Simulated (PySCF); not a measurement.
C3H11N3Si.
Structure used (GFN2-xTB), in Å, numbered top down from 1:
```
atom  x, y, z in Å
N1     3.0303    0.3571    0.0275
C2     2.0309   -0.5279   -0.5772
Si3    0.3157   -0.3509    0.2324
N4    -0.8989   -1.2496   -0.5902
C5    -2.1407   -0.5092   -0.5685
C6    -1.7541    0.9604   -0.7150
N7    -0.5331    1.1349    0.0422
H8     3.0992    0.1560    1.0196
H9     2.7214    1.3207   -0.0533
H10    2.0120   -0.3080   -1.6461
H11    2.4097   -1.5450   -0.4732
H12    0.4495   -0.5597    1.6891
H13   -1.0218   -2.2421   -0.4803
H14   -2.7909   -0.8278   -1.3884
H15   -2.6795   -0.6519    0.3780
H16   -2.5431    1.6112   -0.3239
H17   -1.6053    1.1978   -1.7765
H18   -0.1103    2.0402   -0.0726
```

A PySCF run (density fitting, gas phase, GFN2-xTB geometry) gave HOMO -8.52 eV, LUMO 1.26 eV, dipole 1.66 D and E = -574.644 Eh.

Problem. Which of these levels was it?
A. wB97X/6-31++G**
B. BP86/def2-SVPD
C. PBE0/6-31G
D. CAM-B3LYP/pcseg-1
E. PBE0/def2-SVPD

Solution. A. It is wB97X/6-31++G**. All candidates on this geometry:

| level and settings | kind | basis functions | SCF cycles | E (Eh) | HOMO (eV) | LUMO (eV) | dipole (D) |
| --- | --- | --- | --- | --- | --- | --- | --- |
| BP86/def2-SVPD | GGA | 232 | 13 | -574.4616 | -4.95 | -0.27 | 1.34 |
| PBE0/def2-SVPD | global hybrid | 232 | 13 | -573.9893 | -6.18 | 0.46 | 1.37 |
| PBE0/6-31G | global hybrid | 89 | 12 | -574.0961 | -5.72 | 1.05 | 1.63 |
| CAM-B3LYP/pcseg-1, fitting basis def2-qzvpp-jkfit | range-separated hybrid | 157 | 10 | -574.5098 | -7.44 | 1.66 | 1.53 |
| wB97X/6-31++G**, energy threshold 1e-11 Eh | range-separated hybrid | 196 | 13 | -574.6436 | -8.52 | 1.26 | 1.66 |

The nearest other candidate, by the summed differences of HOMO and LUMO, is CAM-B3LYP/pcseg-1: its HOMO differs by +1.08 eV and its LUMO by +0.40 eV. Cycle counts include a coarse-grid stage where the run had one. All basis functions are spherical, in the Pople sets too.

Cost: 5 timed runs behind this (inputs of 18 atoms) took 23 s to 2.1 min of wall time each (median 35 s), on one thread of Arm Neoverse V1 or Intel Xeon at 2.7 GHz. For example: CAM-B3LYP/pcseg-1 NMR shielding, 23 s; TDDFT PBE0/def2-SVPD, 35 s; wB97X/6-31++G** NMR shielding, 40 s; BP86/def2-SVPD NMR shielding, 2.1 min. This isn't a like-for-like benchmark. The hosts were shared with other jobs, which can slow a run.
